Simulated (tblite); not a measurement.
C4H8FNSi2.
Structure used (GFN2-xTB), in Å, numbered top down from 1:
```xyz
16
C4H8FNSi2 angstrom
N     -0.0303    2.5420    1.4742
C     -0.3807    1.7947    0.6824
C     -0.8191    0.8384   -0.3018
C     -1.3116   -0.4452    0.3892
Si     0.1802   -1.3992    1.1346
Si     1.7062   -0.5025   -0.3632
C      0.3447    0.5489   -1.2627
F     -0.1595   -0.1869   -2.3291
H     -1.6438    1.2962   -0.8672
H     -1.8092   -1.0591   -0.3636
H     -2.0633   -0.1870    1.1357
H     -0.1065   -2.8365    1.0888
H      0.3512   -1.0125    2.5384
H      2.6948    0.4557    0.1375
H      2.3299   -1.3218   -1.4017
H      0.7094    1.4837   -1.7027
```

Level: GFN2-xTB in tblite, geometry and Hessian alike; calculated harmonic values, unscaled, isolated species. Against measured fundamentals such values can be off by several per cent, at times by over 20. Modes of hydrogen on silicon can be 10 to 20 % off. One conformer, not necessarily the lowest.

Harmonic wavenumbers (cm⁻¹): 63.9, 79.6, 126.1, 200.3, 234.2, 304.6, 324.0, 346.1, 432.2, 453.6, 466.0, 513.0, 531.5, 552.0, 597.1, 609.3, 633.0, 678.2, 732.0, 769.3, 785.1, 798.3, 907.4, 1000.7, 1005.3, 1089.2, 1104.7, 1161.4, 1228.4, 1251.8, 1281.3, 1302.9, 1471.6, 2223.0, 2234.4, 2247.6, 2269.1, 2404.0, 2886.8, 2919.0, 2979.6, 2995.1.

A = 1578, B = 1372, C = 1112 MHz; mass 145.018 u (most abundant isotopes); point group C1, symmetry number 1.

Question: Zero-point energy?

Answer: ½Σν̃ = 23096 cm⁻¹ = 276.29 kJ/mol.

Question: Entropy at 298.15 K, 1 bar (ideal gas, RRHO, classical rotation)?

Answer: Translation 170.93, rotation 122.51, vibration 110.47: S = 403.9 J/(mol K).

Question: And Cp and H(298.15 K) − H(0)?

Answer: Cp = 164.93 J/(mol K), of which vibrations give 131.67 (their classical limit is 42 R = 349.2); H(298.15 K) − H(0) = 28.52 kJ/mol without the zero-point energy, 18.61 from vibrations.

Question: Blend soft modes into free rotors: weight 1/[1 + (100 cm⁻¹/ν̃)⁴] for the oscillator and the rest for a rotor with moment μB/(μ + B), μ = h/(8π²ν), B = 10⁻⁴⁴ kg m². What vibrational entropy results?

Answer: 103.98 J/(mol K) in place of 110.47, which changes −T·S at 298.15 K by +1.94 kJ/mol.

Question: What must be added to the electronic energy to get the Gibbs energy at 298.15 K and 1 bar?

Answer: ZPE + [H(298.15 K) − H(0)] − T·S = 276.29 + 28.52 − 120.43 = 184.38 kJ/mol.

Hindered rotation and anharmonicity are outside this model. Other conformers, if any are populated, would add a mixing term that is left out. The structure is chiral; the term R ln 2 for an equal mix with its mirror image is left out.

Time and hardware: the GFN2-xTB harmonic vibrations run behind this (16 atoms in its input) took 1.1 s (wall time) on one thread of Intel Xeon Platinum 8488C. The host was shared, so the time is rough.
